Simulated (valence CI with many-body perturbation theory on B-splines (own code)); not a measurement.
**At⁴³⁺: one-electron terms**

Level of theory: valence CI with perturbative core correlation (CI+MBPT): six valence electrons over a frozen Dirac-Fock core [Kr], radial functions for each j: 7 s, 7 p, 8 d, 6 f, 4 g, 1 h, with the one-electron correlation potential Σ1, the two-electron term Σ2, the three-electron term Σ3, Breit, model QED; selected CI, second order for the rest, scaled by the run's own slope (own B-spline code, finite nucleus).

The last digits are not significant, and no measured levels were compared; by estimate large intervals hold to a few tenths of a per cent, small ones and those within an open d or f shell to about a per cent. Among the levels kept, up to 710 cm⁻¹ of a level comes from second order outside the variational space, and about a tenth of that is noise between levels of different J, which matters for small intervals. Only levels of the ground parity were solved; by the run's estimate the other parity begins above the list, which can be wrong where configurations are misplaced.

These are the spectroscopic orbitals of the CI (the correlating ones are not listed), shaped by the core and the other valence electrons. h is the expectation value of the core's Dirac-Fock operator, without the valence repulsion; Σ1 is computed up to l = 3 at one energy for each symmetry, that of its lowest orbital but kept below the first core excitation, so for empty shells it is not the orbital's own correlation shift; Breit and QED include the response of the core, and the two lowest orbitals of each symmetry also the frequency dependence of Breit exchange, which makes a step in that column.

| Orbital | h (hartree) | Σ1 (cm⁻¹) | Breit (cm⁻¹) | QED (cm⁻¹) | ⟨r⟩ (bohr) |
| --- | --- | --- | --- | --- | --- |
| 5s1/2 | -65.638 | -11685 | 8549 | 6508 | 0.5932 |
| 6s1/2 | -42.906 | -4696 | 4569 | 3531 | 0.9075 |
| 7s1/2 | -30.268 | -2455 | 2660 | 2097 | 1.293 |
| 5p1/2 | -63.268 | -11904 | 13047 | 448 | 0.5978 |
| 6p1/2 | -41.617 | -4928 | 7145 | 254 | 0.9182 |
| 7p1/2 | -29.491 | -2617 | 4203 | 154 | 1.310 |
| 5p3/2 | -60.12 | -10032 | 7097 | 909 | 0.6321 |
| 6p3/2 | -39.936 | -4346 | 3978 | 515 | 0.9586 |
| 7p3/2 | -28.485 | -2352 | 2662 | 313 | 1.357 |
| 4d3/2 | -94.6 | -24000 | 14565 | -1242 | 0.3476 |
| 5d3/2 | -56.491 | -11303 | 6293 | -437 | 0.6277 |
| 6d3/2 | -37.948 | -5197 | 3395 | -227 | 0.9715 |
| 4d5/2 | -93.092 | -22843 | 8943 | -482 | 0.3547 |
| 5d5/2 | -55.818 | -11062 | 3959 | -121 | 0.6362 |
| 6d5/2 | -37.581 | -5067 | 2157 | -58.6 | 0.9818 |
| 4f5/2 | -84.185 | -48280 | 4541 | -1131 | 0.3249 |
| 5f5/2 | -51.971 | -10964 | 2077 | -407 | 0.6238 |
| 4f7/2 | -83.756 | -41518 | 1094 | -830 | 0.3278 |
| 5f7/2 | -51.771 | -10546 | 652 | -278 | 0.6269 |
| 5g7/2 | -48.901 |  | -103 | -183 | 0.5850 |
| 5g9/2 | -48.83 |  | -450 | -131 | 0.5865 |

Among the shells of the start configuration 4d6, Σ1 is largest in size for 4d3/2, where it is 0.12 % of h.

Lowest root of each symmetry, sizes in configuration state functions:

```json
{"J": "0", "Parity": "even", "Roots": "5", "Reference": "76", "Variational": "27274", "Second order": "566634", "Change by selected CI (cm⁻¹)": "-16289", "Change by second order (cm⁻¹)": "-42"}
{"J": "1", "Parity": "even", "Roots": "4", "Reference": "168", "Variational": "32966", "Second order": "1411924", "Change by selected CI (cm⁻¹)": "-13882", "Change by second order (cm⁻¹)": "-125"}
{"J": "2", "Parity": "even", "Roots": "8", "Reference": "273", "Variational": "33248", "Second order": "2307304", "Change by selected CI (cm⁻¹)": "-14419", "Change by second order (cm⁻¹)": "-499"}
{"J": "3", "Parity": "even", "Roots": "6", "Reference": "300", "Variational": "31583", "Second order": "2637490", "Change by selected CI (cm⁻¹)": "-13102", "Change by second order (cm⁻¹)": "-476"}
{"J": "4", "Parity": "even", "Roots": "7", "Reference": "321", "Variational": "32809", "Second order": "2805354", "Change by selected CI (cm⁻¹)": "-13487", "Change by second order (cm⁻¹)": "-607"}
{"J": "5", "Parity": "even", "Roots": "2", "Reference": "272", "Variational": "29938", "Second order": "2246725", "Change by selected CI (cm⁻¹)": "-14293", "Change by second order (cm⁻¹)": "-431"}
{"J": "6", "Parity": "even", "Roots": "2", "Reference": "232", "Variational": "30321", "Second order": "1967957", "Change by selected CI (cm⁻¹)": "-14290", "Change by second order (cm⁻¹)": "-259"}
```

Run time: the run behind this took 17 min of wall time on one thread of Intel Xeon at 2.3 GHz. The host was shared with other jobs, which can slow a run.
